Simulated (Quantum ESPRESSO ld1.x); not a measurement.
The run below uses ld1.x (Quantum ESPRESSO 7.5).

```
 &input
    zed=95.0,
    iswitch=1,
    rel=2,
    dft='PZ',
    config='[Rn] 5f7 7s1 6d0 7p0',
    rel_dist='energy',
    verbosity='high',
    lsmall=.true.,
    prefix='ld1',
    max_out_wfc=37,
    file_charge='ld1.rho',
 /
```

Command: `OMP_NUM_THREADS=1 ld1.x < ld1.in > ld1.out`

Output (excerpt):

```
     Program LD1 v.7.5 starts

     --------------------------- All-electron run ----------------------------

     dirac relativistic calculation

     atomic number is 95.00
     dft =PZ   lsd =0 sic =0 latt =0  beta=0.20 tr2=1.0E-14
     Exchange-correlation= PZ
                           (   1   1   0   0   0   0   0)
     mesh =2145 r(mesh) =  99.29777 a.u. xmin = -8.00 dx = 0.00800
     1 Ry =  13.60569312 eV, c = 137.03599908

     n l j   nl                  e(Ry)          e(Ha)          e(eV)
     Spin orbit split results
     1 0 0.5 1S 1( 2.00)   -9205.755484560   -4602.877742280-125250.6840882
     2 0 0.5 2S 1( 2.00)   -1740.739516554    -870.369758277 -23683.9676693
     2 1 0.5 2P 1( 2.00)   -1680.107273982    -840.053636991 -22859.0239835
     2 1 1.5 2P 1( 4.00)   -1349.775712061    -674.887856031 -18364.6341232
     3 0 0.5 3S 1( 2.00)    -444.108898619    -222.054449309  -6042.4093878
     3 1 0.5 3P 1( 2.00)    -416.591717164    -208.295858582  -5668.0190613
     3 1 1.5 3P 1( 4.00)    -339.835804141    -169.917902071  -4623.7016633
     4 0 0.5 4S 1( 2.00)    -115.431339728     -57.715669864  -1570.5233851
     4 1 0.5 4P 1( 2.00)    -102.938064374     -51.469032187  -1400.5437146
     4 1 1.5 4P 1( 4.00)     -82.582432103     -41.291216051  -1123.5912285
     3 2 1.5 3D 1( 4.00)    -296.875742478    -148.437871239  -4039.2002478
     3 2 2.5 3D 1( 6.00)    -281.593174395    -140.796587197  -3831.2703163
     5 0 0.5 5S 1( 2.00)     -26.257025981     -13.128512991   -357.2450378
     5 1 0.5 5P 1( 2.00)     -21.283283951     -10.641641976   -289.5738301
     5 1 1.5 5P 1( 4.00)     -16.247829397      -8.123914698   -221.0629807
     4 2 1.5 4D 1( 4.00)     -62.879313759     -31.439656880   -855.5166468
     4 2 2.5 4D 1( 6.00)     -59.179092327     -29.589546164   -805.1725695
     6 0 0.5 6S 1( 2.00)      -4.183837015      -2.091918508    -56.9240025
     5 2 1.5 5D 1( 4.00)      -9.005051314      -4.502525657   -122.5199647
     5 2 2.5 5D 1( 6.00)      -8.257851533      -4.128925767   -112.3537938
     4 3 2.5 4F 1( 6.00)     -33.216576130     -16.608288065   -451.9345414
     4 3 3.5 4F 1( 8.00)     -32.225560889     -16.112780444   -438.4510922
     6 1 0.5 6P 1( 2.00)      -2.747714646      -1.373857323    -37.3845623
     6 1 1.5 6P 1( 4.00)      -1.965976076      -0.982988038    -26.7484672
     5 3 2.5 5F 1( 6.00)      -0.679396799      -0.339698399     -9.2436644
     5 3 3.5 5F 1( 1.00)      -0.595045514      -0.297522757     -8.0960067
     7 0 0.5 7S 1( 1.00)      -0.684498119      -0.342249059     -9.3130713
     6 2 1.5 6D 1( 0.00)      -0.537621800      -0.268810900     -7.3147172
     6 2 2.5 6D 1( 0.00)      -0.496761992      -0.248380996     -6.7587912
     7 1 0.5 7P 1( 0.00)      -0.440148305      -0.220074153     -5.9885228
     7 1 1.5 7P 1( 0.00)      -0.365266036      -0.182633018     -4.9696976
     Averaged results
     1 0     1S 1( 2.00)   -9205.755484560   -4602.877742280-125250.6840882
     2 0     2S 1( 2.00)   -1740.739516554    -870.369758277 -23683.9676693
     2 1     2P 1( 6.00)   -1459.886232702    -729.943116351 -19862.7640766
     3 0     3S 1( 2.00)    -444.108898619    -222.054449309  -6042.4093878
     3 1     3P 1( 6.00)    -365.421108482    -182.710554241  -4971.8074627
     4 0     4S 1( 2.00)    -115.431339728     -57.715669864  -1570.5233851
     4 1     4P 1( 6.00)     -89.367642860     -44.683821430  -1215.9087239
     3 2     3D 1(10.00)    -287.706201628    -143.853100814  -3914.4422889
     5 0     5S 1( 2.00)     -26.257025981     -13.128512991   -357.2450378
     5 1     5P 1( 6.00)     -17.926314248      -8.963157124   -243.8999305
     4 2     4D 1(10.00)     -60.659180900     -30.329590450   -825.3102004
     6 0     6S 1( 2.00)      -4.183837015      -2.091918508    -56.9240025
     5 2     5D 1(10.00)      -8.556731446      -4.278365723   -116.4202622
     4 3     4F 1(14.00)     -32.650281707     -16.325140853   -444.2297133
     6 1     6P 1( 6.00)      -2.226555599      -1.113277800    -30.2938322
     5 3     5F 1( 7.00)      -0.631196065      -0.315598032     -8.5878600
     7 0     7S 1( 1.00)      -0.684498119      -0.342249059     -9.3130713
     6 2     6D 1( 0.00)      -0.513105915      -0.256552957     -6.9811616
     7 1     7P 1( 0.00)      -0.390226792      -0.195113396     -5.3093060

     final scf error:  2.7E-15 reached in  32 iterations

     Etot =  -61011.390984 Ry,  -30505.695492 Ha, -830102.262735 eV

     Ekin =   76293.092606 Ry,   38146.546303 Ha, 1038020.405397 eV
     Encl = -158939.635022 Ry,  -79469.817511 Ha,-2162483.899196 eV
     Eh   =   22621.595410 Ry,   11310.797705 Ha,  307782.485099 eV
     Exc  =    -986.443977 Ry,    -493.221989 Ha,  -13421.254037 eV

     normalization and overlap integrals

     s(1S/1S) =  1.000000  <r> =   0.0130  <r2> =    0.0002  r(max) =   0.0076
     LC norm =  0.86233986 + SC norm =  0.13766014 =  1.00000000
     s(2S/2S) =  1.000000  <r> =   0.0537  <r2> =    0.0035  r(max) =   0.0459
     LC norm =  0.96735996 + SC norm =  0.03264004 =  1.00000000
     s(2P/2P) =  1.000000  <r> =   0.0433  <r2> =    0.0024  r(max) =   0.0333
     LC norm =  0.96723523 + SC norm =  0.03276477 =  1.00000000
     s(2P/2P) =  1.000000  <r> =   0.0540  <r2> =    0.0036  r(max) =   0.0420
     LC norm =  0.97268873 + SC norm =  0.02731127 =  1.00000000
     s(3S/3S) =  1.000000  <r> =   0.1402  <r2> =    0.0227  r(max) =   0.1308
     LC norm =  0.98875051 + SC norm =  0.01124949 =  1.00000000
     s(3P/3P) =  1.000000  <r> =   0.1314  <r2> =    0.0203  r(max) =   0.1208
     LC norm =  0.98879479 + SC norm =  0.01120521 =  1.00000000
     s(3P/3P) =  1.000000  <r> =   0.1506  <r2> =    0.0264  r(max) =   0.1395
     LC norm =  0.99040646 + SC norm =  0.00959354 =  1.00000000
     s(4S/4S) =  1.000000  <r> =   0.3038  <r2> =    0.1044  r(max) =   0.2912
     LC norm =  0.99586324 + SC norm =  0.00413676 =  1.00000000
     s(4P/4P) =  1.000000  <r> =   0.3016  <r2> =    0.1037  r(max) =   0.2865
     LC norm =  0.99596612 + SC norm =  0.00403388 =  1.00000000
     s(4P/4P) =  1.000000  <r> =   0.3391  <r2> =    0.1306  r(max) =   0.3205
     LC norm =  0.99659227 + SC norm =  0.00340773 =  1.00000000
     s(3D/3D) =  1.000000  <r> =   0.1296  <r2> =    0.0197  r(max) =   0.1071
     LC norm =  0.99050643 + SC norm =  0.00949357 =  1.00000000
     s(3D/3D) =  1.000000  <r> =   0.1351  <r2> =    0.0213  r(max) =   0.1115
     LC norm =  0.99089996 + SC norm =  0.00910004 =  1.00000000
     s(5S/5S) =  1.000000  <r> =   0.6262  <r2> =    0.4386  r(max) =   0.5982
     LC norm =  0.99862051 + SC norm =  0.00137949 =  1.00000000
     s(5P/5P) =  1.000000  <r> =   0.6490  <r2> =    0.4733  r(max) =   0.6127
     LC norm =  0.99872031 + SC norm =  0.00127969 =  1.00000000
     s(5P/5P) =  1.000000  <r> =   0.7294  <r2> =    0.5975  r(max) =   0.6853
     LC norm =  0.99894507 + SC norm =  0.00105493 =  1.00000000
     s(4D/4D) =  1.000000  <r> =   0.3343  <r2> =    0.1288  r(max) =   0.3079
     LC norm =  0.99680087 + SC norm =  0.00319913 =  1.00000000
     s(4D/4D) =  1.000000  <r> =   0.3454  <r2> =    0.1372  r(max) =   0.3179
     LC norm =  0.99694889 + SC norm =  0.00305111 =  1.00000000
     s(6S/6S) =  1.000000  <r> =   1.3893  <r2> =    2.1590  r(max) =   1.2689
     LC norm =  0.99967070 + SC norm =  0.00032930 =  1.00000000
     s(5D/5D) =  1.000000  <r> =   0.8096  <r2> =    0.7450  r(max) =   0.7365
     LC norm =  0.99914903 + SC norm =  0.00085097 =  1.00000000
     s(5D/5D) =  1.000000  <r> =   0.8380  <r2> =    0.7983  r(max) =   0.7604
     LC norm =  0.99919886 + SC norm =  0.00080114 =  1.00000000
     s(4F/4F) =  1.000000  <r> =   0.3314  <r2> =    0.1283  r(max) =   0.2688
     LC norm =  0.99728863 + SC norm =  0.00271137 =  1.00000000
     s(4F/4F) =  1.000000  <r> =   0.3368  <r2> =    0.1323  r(max) =   0.2731
     LC norm =  0.99734911 + SC norm =  0.00265089 =  1.00000000
     s(6P/6P) =  1.000000  <r> =   1.5583  <r2> =    2.7364  r(max) =   1.3856
     LC norm =  0.99974024 + SC norm =  0.00025976 =  1.00000000
     s(6P/6P) =  1.000000  <r> =   1.8238  <r2> =    3.7569  r(max) =   1.5874
     LC norm =  0.99981156 + SC norm =  0.00018844 =  1.00000000
     s(5F/5F) =  1.000000  <r> =   1.3352  <r2> =    2.2579  r(max) =   0.9513
     LC norm =  0.99963607 + SC norm =  0.00036393 =  1.00000000
     s(5F/5F) =  1.000000  <r> =   1.3925  <r2> =    2.4848  r(max) =   0.9745
     LC norm =  0.99965784 + SC norm =  0.00034216 =  1.00000000
     s(7S/7S) =  1.000000  <r> =   3.6859  <r2> =   15.2154  r(max) =   3.2353
     LC norm =  0.99995563 + SC norm =  0.00004437 =  1.00000000
     s(6D/6D) =  1.000000  <r> =   2.9552  <r2> =   10.2656  r(max) =   2.2753
     LC norm =  0.99993284 + SC norm =  0.00006716 =  1.00000000
     s(6D/6D) =  1.000000  <r> =   3.1274  <r2> =   11.4886  r(max) =   2.4064
     LC norm =  0.99994101 + SC norm =  0.00005899 =  1.00000000
     s(7P/7P) =  1.000000  <r> =   4.5342  <r2> =   23.0862  r(max) =   3.9516
     LC norm =  0.99997118 + SC norm =  0.00002882 =  1.00000000
     s(7P/7P) =  1.000000  <r> =   5.1703  <r2> =   29.9491  r(max) =   4.5637
     LC norm =  0.99997678 + SC norm =  0.00002322 =  1.00000000

     LC charge = 93.18796529 + SC charge =  0.81203471 = 94.00000000

     ------------------------ End of All-electron run ------------------------
```

Run on one thread of a shared host, so times are rough (Intel(R) Xeon(R) Processor @ 2.60GHz): 0.88 s of CPU time, 0.94 s wall, 32 iterations on 2145 mesh points.
